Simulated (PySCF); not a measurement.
# How methods differ on the ionisation energy of Rf⁹⁹⁺

Rf⁹⁹⁺ [He] 2s2 2p1 (2P) → Rf¹⁰⁰⁺ [He] 2s2 (1S), as a difference of total energies. Calculation: PySCF 2.14, in an even-tempered Gaussian basis (17 s from 97 bohr⁻², ratio 2.2; 13 p from 130 bohr⁻², ratio 2.2; 5 d from 460 bohr⁻², ratio 2.4; 5 f from 690 bohr⁻², ratio 2.4; 4 g from 1000 bohr⁻², ratio 2.4); the spin-free X2C one-electron Hamiltonian (Gaussian nucleus). Correlated levels: nothing frozen; virtual orbitals above 40 to 60 times the deepest correlated orbital energy dropped. The calculations carry no spin-orbit coupling.

```
                 method  ionisation energy (eV)
                    UHF                 37822.1
                    LDA                 37804.5
                    PBE                 37825.8
                   PBE0                 37825.1
                 r2SCAN                 37831.8
                 revPBE                 37825.5
                  M06-L                 37831.6
    MP2 (all electrons)                 37822.7
SCS-MP2 (all electrons)                 37822.5
```

A first-order spin-orbit estimate (lowest level to lowest level, LS coupling) adds 4241.6 eV.

For this ion Breit and QED terms and the two-electron picture change, all absent here, outweigh the differences among the correlated methods.

First order in ζ underestimates the shift of j = l − 1/2 levels at high Z.

For comparison: 43400 ± 500 eV (theoretical estimate listed by NIST; NIST Atomic Spectra Database, ionization energies).
